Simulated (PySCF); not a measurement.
Ionisation energy of Fm⁸²⁺ by level of theory

Fm⁸²⁺ [Ar] (1S) → Fm⁸³⁺ [Ne] 3s2 3p5 (2P), as a difference of total energies. All numbers are calculated (PySCF 2.14, the spin-free X2C one-electron Hamiltonian (Gaussian nucleus), in an uncontracted even-tempered set (16 s from 31 bohr⁻², ratio 2.5; 13 p from 40 bohr⁻², ratio 2.5; 4 d from 160 bohr⁻², ratio 2.7; 4 f from 240 bohr⁻², ratio 2.7)). Correlated levels: outer shells: 1s2 frozen; virtual orbitals above 40 to 60 times the deepest correlated orbital energy dropped. The calculations carry no spin-orbit coupling.

```csv
method,ionisation energy (eV)
UHF,12304.7
LDA,12303.3
PBE,12305.2
PBE0,12305.7
r2SCAN,12307.7
PW91,12306.3
MN15,12312.4
MP2 (outer shells),12306.0
SCS-MP2 (outer shells),12305.8
```

A first-order spin-orbit estimate (lowest level to lowest level, LS coupling) adds -450.1 eV.

Breit and QED terms and the two-electron picture change are absent.

For comparison: 11850 ± 170 eV (theoretical estimate listed by NIST; NIST Atomic Spectra Database, ionization energies).
